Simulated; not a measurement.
Pt40+, configuration [Kr] 4d2.

All-electron calculation, Dirac Kohn-Sham, LDA (Slater exchange, Perdew-Wang correlation), spin-unpolarised, spherical densities, finite nucleus; open shells fill j = l - 1/2 first; Fermi nuclear charge, rms radius 5.427 fm. Program: a radial shooting solver on a logarithmic mesh with Libxc functionals.

Energy parts (eV):
part                       energy
total                  -474427.80
kinetic                 546384.23
electron-nucleus      -1119536.41
Hartree                 106163.01
exchange-correlation     -7438.63

Orbitals (lengths in bohr, moments of r in powers of bohr; <r^-3> diverges for s and p1/2; r(max) is where P^2 peaks):
orbital  occ.  eigenvalue (eV)   r(max)  <r^-3>
1s1/2       2        -80028.85  0.01063       -
2s1/2       2        -15554.77  0.06148       -
2p1/2       2        -14993.68  0.04533       -
2p3/2       4        -13265.99  0.05259   19610
3s1/2       2        -4994.013   0.1722       -
3p1/2       2        -4745.636   0.1606       -
3p3/2       4        -4355.965   0.1751    4667
3d3/2       4        -3946.859   0.1362   814.2
3d5/2       6        -3862.195   0.1402   679.8
4s1/2       2        -2256.718   0.3697       -
4p1/2       2        -2149.295   0.3649       -
4p3/2       4        -2026.986   0.3886    1502
4d3/2       2        -1854.655   0.3717   255.9
4d5/2       0        -1828.537   0.3783   212.0
5s1/2       0        -1277.474   0.6667       -
5p1/2       0        -1226.422   0.6711       -
5p3/2       0        -1173.891   0.7039   654.8

The highest occupied level is 4d3/2 at -1854.7 eV. The density falls to 0.001 e/bohr^3 at r = 1.02 bohr. Summed over all electrons, <r^2> = 2.368 bohr^2, which gives a Langevin (diamagnetic) susceptibility term of -1.88 x 10^-6 cm^3/mol. For comparison, the ionisation energy in NIST's Atomic Spectra Database is 1883 eV (theoretical). In exact Kohn-Sham theory the highest level is minus the ionisation energy, but local and semilocal functionals leave it too shallow, through self-interaction and a potential that decays too fast; potentials with the right tail come closer. The electron density at the nucleus is 1.969e+06 e/bohr^3.

Beside tabulated values, note that spin-unpolarised runs miss the spin-polarisation part of the exchange energy of open shells.

The calculation behind this took 0.12 s on one thread (processor not recorded).
